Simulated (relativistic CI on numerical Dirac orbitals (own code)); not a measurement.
Line list: Electric-dipole lines, Hs IX

These numbers are calculated, not measured: Dirac-Coulomb-Breit CI, separate exchange-only KLI orbitals for each configuration, model QED, unscaled Slater integrals (own radial code, finite nucleus).

CI space (outside the closed core [Xe] 4f14 5d10): 5f14 6s2 6p6, 5f14 6s2 6p5 6d, 5f13 6s2 6p6 6d, 5f14 6s2 6p5 6f, 5f13 6s2 6p6 7s, 5f14 6s2 6p5 7s, 5f13 6s2 6p6 5g, 5f14 6s 6p6 6d, 5f14 6s2 6p5 6g, 5f13 6s2 6p6 7p, 5f14 6s2 6p5 7p. Double excitations out of closed p, d and f shells are left out; levels of such configurations are missing from the list, as are those of other unlisted configurations, and high levels can miss mixing partners.

```csv
λ vac (nm),Lower,Upper,A (s⁻¹),gf,Branching (%)
10.622,5f14 6s2 6p6 1S_0 [1],5f13 6s2 6p6 5g 1P°_1 [110],1.22e+12,6.18e+00,99.9
15.394,5f14 6s2 6p6 1S_0 [1],5f14 6s2 6p5 6d 1P°_1 [49],4.32e+11,4.60e+00,100.0
16.545,5f14 6s2 6p5 6d 1D°_2 [7],5f14 6s 6p6 6d 1D_2 [111],1.03e+11,2.11e+00,33.3
16.658,5f14 6s2 6p5 6d 3P°_1 [3],5f14 6s 6p6 6d 3D_1 [100],1.29e+11,1.61e+00,35.3
16.964,5f14 6s2 6p5 6d 3F°_3 [4],5f14 6s 6p6 6d 3D_2 [99],1.84e+11,3.97e+00,62.5
17.008,5f14 6s2 6p5 6d 3F°_4 [6],5f14 6s 6p6 6d 3D_3 [109],1.32e+11,4.01e+00,59.6
21.636,5f14 6s2 6p6 1S_0 [1],5f13 6s2 6p6 6d 1P°_1 [31],2.86e+11,6.01e+00,100.0
28.400,5f14 6s2 6p5 6d 3P°_1 [3],5f14 6s2 6p5 6f 3D_2 [55],3.71e+10,2.24e+00,n/a
28.664,5f14 6s2 6p5 6d 3D°_2 [5],5f14 6s2 6p5 6f 1F_3 [59],2.55e+10,2.20e+00,n/a
28.906,5f14 6s2 6p5 6d 3D°_2 [5],5f14 6s2 6p5 6f 3D_3 [58],2.49e+10,2.18e+00,n/a
28.962,5f14 6s2 6p5 6d 3F°_3 [4],5f14 6s2 6p5 6f 3G_4 [56],6.56e+10,7.42e+00,n/a
30.288,5f14 6s2 6p5 6d 3F°_4 [6],5f14 6s2 6p5 6f 3G_5 [57],6.75e+10,1.02e+01,n/a
30.293,5f14 6s2 6p5 6d 1D°_2 [7],5f14 6s2 6p5 6f 1F_3 [59],3.39e+10,3.27e+00,n/a
30.790,5f14 6s2 6p5 6d 3F°_3 [48],5f14 6s2 6p5 6f 3G_4 [113],6.81e+10,8.71e+00,n/a
31.432,5f14 6s2 6p5 6d 3D°_3 [8],5f14 6s2 6p5 6f 3F_4 [61],4.59e+10,6.11e+00,n/a
39.833,5f13 6s2 6p6 6d 3H°_6 [14],5f13 6s2 6p6 7p 3G_5 [50],1.39e+10,3.63e+00,44.1
40.203,5f14 6s2 6p5 6d 3F°_4 [6],5f14 6s2 6p5 7p 3D_3 [41],1.30e+10,2.21e+00,44.1
48.676,5f13 6s2 6p6 6d 3H°_5 [10],5f13 6s2 6p6 7p 3G_4 [39],1.00e+10,3.20e+00,55.3
51.210,5f14 6s2 6p5 6d 3F°_3 [4],5f14 6s2 6p5 7p 3D_2 [37],9.71e+09,1.91e+00,60.1
60.982,5f13 6s2 6p6 7s 3F°_4 [32],5f13 6s2 6p6 7p 3G_5 [50],1.08e+10,6.65e+00,34.4
```

Terms are leading LS components. Brackets give the number of a level in order of energy, since labels repeat. The list gives strong lines, with weight on those to low levels, without lines whose two gauges differ by over a factor of 2.5. Levels whose partners in the same complex of configurations lie outside the list can be far off, and so can their lines. Rates are taken at the computed energies, electric ones in the length gauge.

At this charge configurations can still be misplaced by up to about 7 % of their energy. Levels and lines within the n = 5 or 6 shells can be off by up to 10 % or somewhat more, and those that change n by about 2 %, since core polarisation is missing. Levels that differ in their count of f electrons can be misplaced by several ten thousand cm⁻¹, since the correlation energy of f electrons is missing or only estimated; rates across such gaps can be off by orders of magnitude.

LS names give the leading component of a level, which can be under half, so a name can repeat, a term be missing and a line seem to break the LS rules.

The run behind this needed 1.5 s of wall time on one thread of Arm Neoverse V2. The host was shared with other jobs.
